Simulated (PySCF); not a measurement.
C₄H₆ (SMILES C1[C@H]2C[C@@H]12), singlet, geometry from GFN2-xTB. Base run: DF-B3LYP/STO-3G (PySCF).

PySCF was given this input:
```python
from pyscf import gto, scf, dft

mol = gto.Mole()
mol.atom = '''
    C    -0.007842    1.116112    0.310818
    C     0.004371   -1.108774    0.336119
    C     0.742341    0.000166   -0.343776
    C    -0.738611   -0.008053   -0.351627
    H    -0.013937    1.179930    1.393777
    H    -0.010593    2.081333   -0.180528
    H    -0.001158   -1.148012    1.420250
    H     0.012276   -2.084891   -0.133150
    H     1.500095   -0.004239   -1.096854
    H    -1.488242   -0.020823   -1.112697
'''
mol.basis = 'sto-3g'
mol.charge = 0
mol.spin = 0
mol.verbose = 4
mol.build()

mf = dft.RKS(mol)
mf.xc = 'b3lyp'
mf = mf.density_fit(auxbasis='def2-universal-jkfit')
mf.kernel()
```

Variants of this job, named by their change:

```
change                 basis functions      E (Eh)  HOMO (eV)  HOMO-LUMO gap (eV)  dipole (D)  core-seconds (rough)
---------------------  ---------------  ----------  ---------  ------------------  ----------  --------------------
base                                26  -154.04352      -5.51               11.32        0.60                     2
basis = 6-31G                       48  -155.89325      -6.72                9.71        0.75                     5
basis = pcseg-0                     48  -155.52694      -7.15                9.57        0.77                     4
basis = def2-SV(P)                  68  -155.82243      -6.90                8.98        0.68                     6
basis = 6-31+G*                     84  -155.95015      -6.86                7.20        0.66                     6
basis = def2-SVP                    86  -155.83661      -6.88                8.97        0.66                     6
basis = pcseg-1                     86  -155.91918      -6.95                8.53        0.69                     6
basis = def2-SVPD                  128  -155.84527      -6.96                7.84        0.62                    10
basis = 6-311++G**                 130  -155.98988      -6.93                6.88        0.64                    20
basis = 6-311+G(2d,p)              144  -155.99289      -6.93                7.23        0.62                    20
basis = aug-cc-pVDZ                146  -155.96225      -6.91                6.83        0.62                    10
basis = def2-TZVPD                 202  -156.00753      -6.93                7.33        0.61                    20
basis = pcseg-2                    204  -156.00966      -6.93                7.61        0.62                    20
```

Totals compare only among sets that treat the same electrons; sets with core potentials leave the core out.
